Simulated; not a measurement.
Program: an electronic-structure code.

input.yaml

```yaml
crystal:
  periodic: [false, false, false]
  atoms:
    - { symbol: F, position_ang: [1.14018, -2.466148, -0.257866] }
    - { symbol: C, position_ang: [1.114241, -1.085143, -0.239164] }
    - { symbol: Cl, position_ang: [2.27287, -0.444697, 1.142334] }
    - { symbol: Si, position_ang: [-0.641522, -0.340137, 0.053668] }
    - { symbol: C, position_ang: [-0.910334, 1.443846, -0.070085] }
    - { symbol: O, position_ang: [-0.836909, 0.838071, 1.309685] }
    - { symbol: H, position_ang: [1.60666, -0.683327, -1.163056] }
    - { symbol: H, position_ang: [-1.685926, -1.326726, -0.136218] }
    - { symbol: H, position_ang: [-1.893427, 1.877051, -0.328142] }
    - { symbol: H, position_ang: [-0.082833, 2.136011, -0.308157] }
basis:
  gaussian: { orbitals: STO-3G }
hamiltonian:
  xc: r2scan
  dispersion: d4
md:
  timestep: 0.5
  n_steps: 25
  ensemble: nvt_langevin
  temperature: 200.0
  initial_velocities: maxwell_boltzmann
  seed: 879514
  temperature_schedule: [{ n_steps: 500, end_temperature: 100.0 }]
scf:
  lower_state_search: "off"
```

Launched with:

```bash
$ dft run input.yaml --threads 1 --pin off --max-ram 2048MiB --backend cpu --events-out ev --progress --plain --runs-dir out
```

**Question.** What does the program answer?

**Answer.** The program refused the input.

```
Error: invalid value for `md.temperature_schedule`: takes 500 steps (the sum of its n_steps), more than the run's md.n_steps: 25 — raise that, or shorten the schedule
```

Cost: the r2SCAN-D4/STO-3G dynamics run behind this (10 atoms in its input) lasted 0.03 s of wall time on one thread of Arm Neoverse V1. The host was shared, so the time is rough. The program was a development build.
